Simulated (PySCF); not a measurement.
The aim was a calculation of CHN, charge -1, doublet, geometry from GFN2-xTB (a state made from the parent by changing its charge; the spin is typed, not shown lowest) with B3LYP/def2-SVPD, IEF-PCM(water) in PySCF.

Input for PySCF:
```python
from pyscf import gto, scf, dft, solvent

mol = gto.M(
    atom='''
C    -0.468911    0.310351   -0.080898
N     0.619490   -0.224599    0.072865
H    -1.522963   -0.289913   -0.024669
''',
    basis='def2-svpd',
    charge=-1,
    spin=1,
    verbose=4,
)

mf = dft.UKS(mol)
mf.xc = 'b3lyp'
mf.PCM()
mf.kernel()
```

What the program printed (banner, timings and long lists left out):

```
PySCF version 2.14.0

[INPUT] verbose = 4
[INPUT] num. atoms = 3
[INPUT] num. electrons = 15
[INPUT] charge = -1
[INPUT] spin (= nelec alpha-beta = 2S) = 1
[INPUT] symmetry False subgroup None
[INPUT] Mole.unit = angstrom
[INPUT] Symbol           X                Y                Z      unit          X                Y                Z       unit  Magmom
[INPUT]  1 C     -0.468911000000   0.310351000000  -0.080898000000 AA   -0.886113366796   0.586478392485  -0.152875064025 Bohr   0.0
[INPUT]  2 N      0.619490000000  -0.224599000000   0.072865000000 AA    1.170666436907  -0.424430597851   0.137694894066 Bohr   0.0
[INPUT]  3 H     -1.522963000000  -0.289913000000  -0.024669000000 AA   -2.877982967846  -0.547856169951  -0.046617653767 Bohr   0.0

nuclear repulsion = 22.5219048856464
number of shells = 20
number of NR pGTOs = 70
number of NR cGTOs = 48
basis = def2-svpd
ecp = {}

******** <class 'pyscf.dft.uks.UKS'> ********
method = UKS
initial guess = minao
damping factor = 0
level_shift factor = 0
DIIS = <class 'pyscf.scf.diis.CDIIS'>
diis_start_cycle = 1
diis_space = 8
diis_damp = 0
SCF conv_tol = 1e-09
SCF conv_tol_grad = None
SCF max_cycles = 50
direct_scf = True
direct_scf_tol = 1e-13
number electrons alpha = 8  beta = 7
XC library pyscf.dft.libxc version 7.1.2
    S. Lehtola, C. Steigemann, M. J. T. Oliveira, and M. A. L. Marques,  SoftwareX 7, 1–5 (2018)
XC functionals = b3lyp
    P. J. Stephens, F. J. Devlin, C. F. Chabalowski, and M. J. Frisch,  J. Phys. Chem. 98, 11623 (1994)
radial grids:
    Treutler-Ahlrichs [JCP 102, 346 (1995); DOI:10.1063/1.469408] (M4) radial grids

becke partition: Becke, JCP 88, 2547 (1988); DOI:10.1063/1.454033
pruning grids: <function nwchem_prune>
grids dens level: 3
symmetrized grids: False
atomic radii adjust function: <function treutler_atomic_radii_adjust>
small_rho_cutoff = 0
Set gradient conv threshold to 3.16228e-05
tot grids = 37832
init E= -93.2724236924224

cycle= 1 E= -93.2412136493733  delta_E= 0.0312  |g|= 0.335  |ddm|= 1.39
cycle= 2 E= -92.9699951246898  delta_E= 0.271  |g|= 0.785  |ddm|= 3.16
cycle= 3 E= -93.3071761447363  delta_E= -0.337  |g|= 0.12  |ddm|= 2.45
cycle= 4 E= -93.3144413885494  delta_E= -0.00727  |g|= 0.0381  |ddm|= 0.213
cycle= 5 E= -93.3152505483616  delta_E= -0.000809  |g|= 0.00645  |ddm|= 0.0792
cycle= 6 E= -93.3152929160704  delta_E= -4.24e-05  |g|= 0.00216  |ddm|= 0.0204
cycle= 7 E= -93.3153018854961  delta_E= -8.97e-06  |g|= 0.000682  |ddm|= 0.012
cycle= 8 E= -93.3153033300175  delta_E= -1.44e-06  |g|= 0.000338  |ddm|= 0.00408
cycle= 9 E= -93.3153037305992  delta_E= -4.01e-07  |g|= 0.000101  |ddm|= 0.00261
cycle= 10 E= -93.3153037694909  delta_E= -3.89e-08  |g|= 3.7e-05  |ddm|= 0.000797
cycle= 11 E= -93.3153037723472  delta_E= -2.86e-09  |g|= 8.63e-06  |ddm|= 0.000116
cycle= 12 E= -93.3153037725646  delta_E= -2.17e-10  |g|= 1.5e-06  |ddm|= 4.55e-05
Extra cycle  E= -93.3153037725705  delta_E= -5.91e-12  |g|= 7.85e-07  |ddm|= 1.86e-05
converged SCF energy = -93.3153037725705  <S^2> = 0.75674433  2S+1 = 2.006733
```

Q: Find the mistake and give the fix.

A: mf.PCM() returns a new object, which wasn't kept. The run ends without an error, but with the wrong result: -93.31530 Eh against -93.42545 Eh for the correct input (69.1 kcal/mol). Mend: mf = mf.PCM().
```diff
 mf.xc = 'b3lyp'
-mf.PCM()
+mf = mf.PCM()
+mf.with_solvent.method = 'IEF-PCM'
+mf.with_solvent.eps = 78.3553
 mf.kernel()
```
